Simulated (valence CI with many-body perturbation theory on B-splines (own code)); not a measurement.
**Level structure of Md XXXVIII**

Computed by configuration interaction combined with many-body perturbation theory (CI+MBPT): four valence electrons over a frozen Dirac-Fock core [Kr] 4d10 4f14, radial functions for each j: 11 s, 11 p, 9 d, 7 f, 5 g, 2 h, 1 i, with the one-electron correlation potential Σ1 (screened to all orders), the two-electron term Σ2, the three-electron term Σ3, Breit, model QED; selected single and double excitations, second order for the rest (own B-spline code, finite nucleus).

The last digits are not significant, and no measured levels were compared; by estimate large intervals hold to a few tenths of a per cent, small ones and those within an open d or f shell to about a per cent. The list stops below the first excitations out of the core.

Levels 1 to 5 of 5, with energies above the lowest level, (5s^2 5p1/2^2) J=0. "Leading %" is the weight of the configuration and term that name the level; weights of strongly mixed levels are sums over their largest components and can fall short. In the jj column 3d3/2^4 stands for four electrons in 3d with j = 3/2.

| No. | Configuration | Term | J | E (eV) | Leading % | Second component | g | Leading jj |
| --- | --- | --- | --- | --- | --- | --- | --- | --- |
| 1 | 5s2.5p2 | 3P | 0 | 0.00 | 68 | 31 % 5s2.5p2 1S |  | 5s^2 5p1/2^2 (100 %) |
| 2 | 5s2.5p2 | 3P | 1 | 129.38 | 100 |  | 1.498 | 5s^2 5p1/2 5p3/2 (100 %) |
| 3 | 5s2.5p2 | 1D | 2 | 132.42 | 65 | 35 % 5s2.5p2 3P | 1.171 | 5s^2 5p1/2 5p3/2 (100 %) |
| 4 | 5s.5p3 | 3P° | 2 | 215.58 | 47 | 27 % 5s.5p3 5S° | 1.532 | 5s 5p1/2^2 5p3/2 (98 %) |
| 5 | 5s.5p3 | 3D° | 1 | 225.70 | 32 | 29 % 5s.5p3 1P° | 1.113 | 5s 5p1/2^2 5p3/2 (96 %) |

The ionisation energy to 5s2.5p 2P°_1/2 of the next ion comes out as 1453.6 eV (NIST: 1430 ± 70 eV (theoretical)). All 5 levels together are meant to be complete up to 261.72 eV.

Timing: the run behind this took 92 s on one thread of Intel Xeon Platinum 8488C (Sapphire Rapids). The host was shared, so the time is rough.
